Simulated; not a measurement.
Species: Li2+. Configuration: 1s1 (the NIST ground configuration).

All-electron calculation, Dirac Kohn-Sham, HCTH/407, spin-unpolarised, spherical densities, finite nucleus; Fermi nuclear charge, rms radius 2.444 fm. Program: a radial shooting solver on a logarithmic mesh with Libxc functionals.

Energy parts (eV):
part                    energy
total                 -118.750
kinetic                117.896
electron-nucleus      -240.289
Hartree                 24.897
exchange-correlation   -21.254

Orbitals (lengths in bohr, moments of r in powers of bohr; <r^-3> diverges for s and p1/2):
1s1/2: occ. 1; eigenvalue (eV) -99.2432; <r^2> 0.3556; <1/r> 2.943; <r> 0.5142; small-component weight 1.15e-04

The highest occupied level is 1s1/2 at -99.243 eV. The electron density at the nucleus is 8.353 e/bohr^3. Summed over all electrons, <r^2> = 0.3556 bohr^2, which gives a Langevin (diamagnetic) susceptibility term of -0.282 x 10^-6 cm^3/mol. The density falls to 0.001 e/bohr^3 at r = 1.55 bohr. For comparison, the ionisation energy in NIST's Atomic Spectra Database is 122.45 eV (theoretical). In exact Kohn-Sham theory the highest level is minus the ionisation energy, but local and semilocal functionals leave it too shallow, through self-interaction and a potential that decays too fast; potentials with the right tail come closer.

Beside tabulated values, note that spin-unpolarised runs miss the spin-polarisation part of the exchange energy of open shells.

Cost: the calculation behind this needed 0.13 s on one thread (processor not recorded).
